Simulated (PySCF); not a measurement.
J couplings in C$_{7}$H$_{7}$N

Bonds (- single, = double, # triple, : aromatic): C1=C2 1.327 Å, C2-C3 1.459 Å, C3:C4 1.398 Å, C4:C5 1.383 Å, C5:C6 1.386 Å, C6:C7 1.388 Å, C7:N8 1.317 Å, N8:C3 1.333 Å. C1 carries H9, H10; C2 carries H11; C4 carries H12; C5 carries H13; C6 carries H14; C7 carries H15. H9 is cis to C3; H10 is trans to C3.

Couplings: B3LYP/pcJ-1 (spin–dipole term only in couplings to heteroatoms) in PySCF, geometry GFN2-xTB; gas phase, one conformer, non-relativistic. Couplings are averaged over pairs made equivalent by symmetry, fast rotation or ring inversion, so a value needn't be that of the named pair in this geometry, while other rotamers aren't included; one pair stands for each set, and the list holds a selection of those of at least 1.5 Hz over up to four bonds.

Isotopes: 13C, 1H, 15N.

| pair | bonds | J (Hz) |
| --- | --- | --- |
| C1, C2 | 1 | ? |
| C1, H9 | 1 | 168.9 |
| C1, H10 | 1 | 164.1 |
| C2, C3 | 1 | 67.0 |
| C2, H11 | 1 | 158.7 |
| C3, C4 | 1 | 61.8 |
| C3, N8 | 1 | -2.5 |
| C4, C5 | 1 | ? |
| C4, H12 | 1 | ? |
| C5, C6 | 1 | 59.8 |
| C5, H13 | 1 | 165.7 |
| C6, C7 | 1 | ? |
| C6, H14 | 1 | ? |
| C7, N8 | 1 | -2.5 |
| C7, H15 | 1 | ? |
| C2, N8 | 2 | -8.6 |
| C3, H11 | 2 | 6.2 |
| C4, C6 | 2 | ? |
| C4, N8 | 2 | ? |
| C6, N8 | 2 | 2.5 |
| C1, C4 | 3 | 4.1 |
| C2, C5 | 3 | 3.9 |
| C4, C7 | 3 | 11.4 |
| N8, H11 | 3 | -3.8 |
| H13, H14 | 3 | 8.4 |
| H13, H15 | 4 | 1.6 |

Estimate the withheld couplings, with signs.

Results:


- 1J(C1,C2) = 78.6 Hz (bond length 1.327 Å)
- 1J(C4,C5) = 61.1 Hz (bond length 1.383 Å)
- 1J(C4,H12) = 166.2 Hz (bond length 1.080 Å, sp2 carbon)
- 1J(C6,C7) = 59.7 Hz (bond length 1.388 Å)
- 1J(C6,H14) = 168.8 Hz (bond length 1.079 Å, sp2 carbon)
- 1J(C7,H15) = 181.8 Hz (bond length 1.083 Å, sp2 carbon)
- 2J(C4,C6) = -2.0 Hz (angle at C5 119°)
- 2J(C4,N8) = 2.5 Hz (angle at C3 122°)

The B3LYP/pcJ-1 indirect spin-spin coupling run behind this (15 atoms in its input) took 58 s on one thread (processor not recorded).
